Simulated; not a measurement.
Problem. The mean radii <r> (bohr) of the occupied orbitals of an atom or ion are listed with their occupations. Method: scalar-relativistic Kohn-Sham, PBE, spin-polarised, spherical densities, finite nucleus; Fermi nuclear charge, rms radius of each element as measured or else 0.836 A^(1/3) + 0.57 fm; computed with a radial shooting solver on a logarithmic mesh with Libxc functionals.

| orbital | occ. | <r> |
|---|---|---|
| 1s up | 1 | 0.01457 |
| 1s down | 1 | 0.01457 |
| 2s up | 1 | 0.06121 |
| 2s down | 1 | 0.06121 |
| 2p up | 3 | 0.05640 |
| 2p down | 3 | 0.05640 |
| 3s up | 1 | 0.1579 |
| 3s down | 1 | 0.1579 |
| 3p up | 3 | 0.1611 |
| 3p down | 3 | 0.1611 |
| 3d up | 5 | 0.1463 |
| 3d down | 5 | 0.1463 |
| 4s up | 1 | 0.3439 |
| 4s down | 1 | 0.3439 |
| 4p up | 3 | 0.3687 |
| 4p down | 3 | 0.3687 |
| 4d up | 5 | 0.3842 |
| 4d down | 5 | 0.3842 |
| 4f up | 7 | 0.3876 |
| 4f down | 7 | 0.3876 |
| 5s up | 1 | 0.7317 |
| 5s down | 1 | 0.7317 |
| 5p up | 3 | 0.8252 |
| 5p down | 3 | 0.8250 |
| 5d up | 5 | 0.9939 |
| 5d down | 5 | 0.9922 |
| 6s up | 1 | 1.648 |
| 6s down | 1 | 1.644 |
| 6p up | 3 | 1.992 |
| 6p down | 2 | 1.996 |

Name the element and its charge. Open shells, if any, are filled with parallel spins first.

Solution. Z = 88, radium, charge +3: Ra3+ in [Hg] 6p5. The 1s radius gives Z: for a bare nucleus <r> = (2 gamma + 1)/(2Z) with gamma = sqrt(1 - (Z/c)^2), 0.01439 bohr for Z = 88, and screening makes it slightly larger (0.01457 here). The occupations add up to 85, and the charge is Z minus that.

Timing: the calculation behind this needed 0.33 s on one thread (processor not recorded).
